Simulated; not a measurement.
## Molecular dynamics of AgH$_{12}$O$_{6}$F

Input:

```yaml
crystal:
  lattice:
    - [6.269221, 0.0, 0.0]
    - [0.0, 6.269221, 0.0]
    - [0.0, 0.0, 6.269221]
  atoms:
    - { symbol: O, position: [0.51305244, 0.2077904, 0.02128294] }
    - { symbol: H, position: [0.64273876, 0.29884167, 0.04346021] }
    - { symbol: H, position: [0.52596607, 0.16085618, -0.12588061] }
    - { symbol: O, position: [0.35726414, 0.43311095, 0.58886598] }
    - { symbol: H, position: [0.29376869, 0.51241576, 0.47201771] }
    - { symbol: H, position: [0.46430544, 0.53331427, 0.65292708] }
    - { symbol: O, position: [0.30439766, 0.92402831, 0.28420489] }
    - { symbol: H, position: [0.30542822, 0.97550763, 0.43025701] }
    - { symbol: H, position: [0.39400431, 1.02989593, 0.20801626] }
    - { symbol: O, position: [0.81615294, 1.02263754, 0.57352815] }
    - { symbol: H, position: [0.74217526, 0.888957, 0.61035013] }
    - { symbol: H, position: [0.89224322, 0.99076763, 0.4406779] }
    - { symbol: O, position: [0.14498523, 0.96725947, 0.85886084] }
    - { symbol: H, position: [0.11893234, 0.92655074, 1.00838346] }
    - { symbol: H, position: [0.00597329, 0.95752828, 0.78165829] }
    - { symbol: O, position: [0.62036661, 0.69706416, 0.79283796] }
    - { symbol: H, position: [0.7156338, 0.60651973, 0.8919652] }
    - { symbol: H, position: [0.51957046, 0.76424821, 0.89225328] }
    - { symbol: Ag, position: [0.12854356, 0.37901715, 0.86503716] }
    - { symbol: F, position: [0.83830927, 0.46290288, 0.03509496] }
basis:
  ecutwfc: 420.0
kpoints:
  mp_grid: { grid: [1, 1, 1] }
hamiltonian:
  xc: pbe
  dispersion: d3bj
scf:
  occupations: { method: fermi_dirac, width: 0.02 }
  lower_state_search: "off"
md:
  timestep: 0.5
  n_steps: 300
  ensemble: nvt_langevin
  temperature: 1000.0
  initial_velocities: maxwell_boltzmann
  seed: 95974
  friction: 0.02
```

Command:

```bash
$ dft run input.yaml --threads 1 --pin off --max-ram 3072MiB --backend cpu --events-out ev --progress --plain --runs-dir out
```

It starts from a partly relaxed structure (largest force component 0.49 eV/Å).

Output, in part (step lines):

```
md step     0: t =     0.00 fs  T =   950.0 K  F+E_penalty+E_count = -11996.33340401 eV  E_kin = 2.455940 eV  (9 SCF iters)
md step     1: t =     0.50 fs  T =   922.7 K  F+E_penalty+E_count = -11996.31035510 eV  E_kin = 2.385382 eV  (8 SCF iters)
md step     2: t =     1.00 fs  T =   923.5 K  F+E_penalty+E_count = -11996.21443072 eV  E_kin = 2.387456 eV  (8 SCF iters)
md step     3: t =     1.50 fs  T =   864.2 K  F+E_penalty+E_count = -11996.08087940 eV  E_kin = 2.234036 eV  (8 SCF iters)
md step     4: t =     2.00 fs  T =   779.4 K  F+E_penalty+E_count = -11995.96507321 eV  E_kin = 2.014887 eV  (8 SCF iters)
md step     5: t =     2.50 fs  T =   721.2 K  F+E_penalty+E_count = -11995.89654219 eV  E_kin = 1.864329 eV  (6 SCF iters)
md step     6: t =     3.00 fs  T =   736.7 K  F+E_penalty+E_count = -11995.86979832 eV  E_kin = 1.904626 eV  (7 SCF iters)
md step     7: t =     3.50 fs  T =   727.7 K  F+E_penalty+E_count = -11995.87717924 eV  E_kin = 1.881186 eV  (7 SCF iters)
[... lines left out ...]
```

The steps, from the saved trajectory:

```tsv
time (fs)	T (K)	potential energy less start (eV)
0.0	950	0.000
5.0	711	0.517
10.0	515	0.860
15.0	424	0.947
20.0	723	0.762
25.0	736	0.992
30.0	692	1.154
35.0	658	1.266
40.0	855	1.021
45.0	668	1.579
50.0	767	1.299
55.0	638	1.484
60.0	739	1.428
65.0	678	1.471
70.0	809	1.602
75.0	526	1.899
80.0	462	1.753
85.0	599	1.832
90.0	820	1.505
95.0	728	1.481
100.0	952	1.337
105.0	825	2.035
110.0	887	2.064
115.0	749	2.495
120.0	909	2.201
125.0	833	2.222
130.0	1003	2.146
135.0	1118	1.813
140.0	1079	2.076
145.0	1129	2.110
150.0	1017	2.624
```

All steps were run. The mean temperature of the second half is 15 % below the set value. A run of 0.15 ps of so small a system gives no equilibrium averages. Limits of this set-up: coarse k mesh.

Mean squared displacements from the first frame to the last, about the centre of mass: O 0.95 Å², H 1.87 Å², Ag 0.15 Å², F 0.17 Å².

Last frame:

```xyz
20
Lattice="6.2692 0.0000 0.0000 0.0000 6.2692 0.0000 0.0000 0.0000 6.2692" Properties=species:S:1:pos:R:3
O 3.980 1.024 1.447
H 4.787 1.597 0.930
H 3.264 1.075 0.713
O 1.974 2.048 3.571
H 1.723 1.134 3.269
H 2.335 2.490 2.816
O 2.508 5.334 2.760
H 1.838 5.444 2.027
H 3.319 5.731 2.200
O 6.037 6.495 2.829
H 5.934 5.744 2.289
H 5.532 7.270 2.442
O 0.802 6.071 5.498
H 1.564 5.465 5.611
H 0.725 5.787 4.559
O 3.829 4.620 4.784
H 3.758 4.251 5.665
H 2.833 4.973 4.611
Ag 0.823 2.697 5.194
F 5.751 2.857 0.460
```

Time of the run: 5.7 min on 1 thread of Arm Neoverse V2, with other jobs on the host, peak memory 0.42 GiB.
